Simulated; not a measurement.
Gas-phase electronic energies from the program, PBE0-D4/def2-TZVP geometries. CBS: MP2 limit from def2 TZ/QZ plus the TZ coupled-cluster correction, frozen cores. One conformer a species, not always the lowest.

Reaction (cleavage of the Si–B bond): `CB(O)[SiH3]` + `C=NC=N` → `C=N/C=N/[SiH3]` + `CBO`

```csv
species,CCSD(T)/CBS(def2) energy (Eh)
`CB(O)[SiH3]`,-431.35573
`C=NC=N`,-187.86113
`C=N/C=N/[SiH3]`,-478.15547
`CBO`,-141.08489
```

Problem. Work out ΔE.

Solution. ΔE = (-478.15547) + (-141.08489) − (-431.35573) − (-187.86113) = -0.02350 Eh = -61.7 kJ/mol.

Largest T1 diagnostic among the species: 0.015.

In def2-TZVPP, CCSD(T) changes the Hartree–Fock value by +20.4 kJ/mol (the triples alone add +2.3 kJ/mol) and MP2 changes it by +8.2 kJ/mol. From PBE to PBE0 (25 % exact exchange), in def2-TZVPP and without D4, ΔE moves by −5.0 kJ/mol.

Wall times of runs on species here: CCSD(T)/def2-TZVPP single point (4 runs), 17 s to 4.9 min each. They ran on 2 to 4 threads of Arm Neoverse V1 or Intel Xeon Platinum 8259CL (where recorded). Some shared hosts; development build.
